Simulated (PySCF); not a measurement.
C2H4BFO2, SMILES COB(F)C=O. Atoms are numbered in the order given.

```xyz
10

C      0.0799    -1.9722     0.0000
O     -0.8489    -0.8944     0.0000
B     -0.5528     0.4055     0.0000
F     -1.5662     1.2750     0.0000
C      0.9263     1.0741     0.0000
O      1.9686     0.4541     0.0000
H      1.1167    -1.6124     0.0000
H     -0.1045    -2.5881     0.8929
H     -0.1045    -2.5881    -0.8929
H      0.9573     2.1973     0.0000
```
Charge 0, spin multiplicity 1.

Geometry: ωB97X-D3(BJ)/def2-SVP. This is a generated structure with no PubChem entry under its InChIKey; it may be hypothetical. Other conformers were not sampled.

The numbers are results of B3LYP/def2-TZVP in PySCF, not measurements.

ESP charges are fitted to the potential on shells at 1.4 to 2.0 van der Waals radii. Atomic charges (e):

```tsv
atom	meta-Löwdin	ESP fit	Mulliken	IAO
C1	-0.11	-0.19	-0.17	-0.19
O2	-0.35	-0.30	-0.24	-0.37
B3	0.51	0.56	0.37	0.59
F4	-0.30	-0.33	-0.25	-0.33
C5	0.16	0.33	0.06	0.11
O6	-0.36	-0.42	-0.26	-0.36
H7	0.13	0.11	0.15	0.16
H8	0.12	0.12	0.12	0.15
H9	0.12	0.12	0.12	0.15
H10	0.08	-0.01	0.08	0.10
```

Computed Mayer and Wiberg (Löwdin basis) orders of the bonds:
```
bond    Mayer  Wiberg
------  -----  ------
C1–O2    0.86    1.36
O2–B3    1.39    1.97
B3–F4    1.17    2.04
B3–C5    0.92    1.11
C5–O6    1.99    2.73
C1–H7    0.96    0.91
C1–H8    0.97    0.94
C1–H9    0.97    0.94
C5–H10   0.91    0.85
```
